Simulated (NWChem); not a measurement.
```csv
,SMILES,formula,geometry optimised at
A,[NH]=[Mo](=[O])([OH])[Cl],MoNH2O2Cl,PBE0/def2-SVP
B,CCB(CC)CC,C6H15B,PBE0/def2-SVP
C,[Ca]([F])[F],CaF2,PBE0-D3(BJ)/def2-TZVP
D,O=C(O)[SiH2]O,CH4O3Si,B3LYP/6-31G* (spherical d)
```

Rank by dipole moment, lowest first, as NWChem gives it at B3LYP/def2-SVP; def2 core potentials past Kr. Flexible species stand in one conformer each, which need not be the lowest.

B (0.11 D), D (1.77 D), A (3.26 D), C (4.04 D)
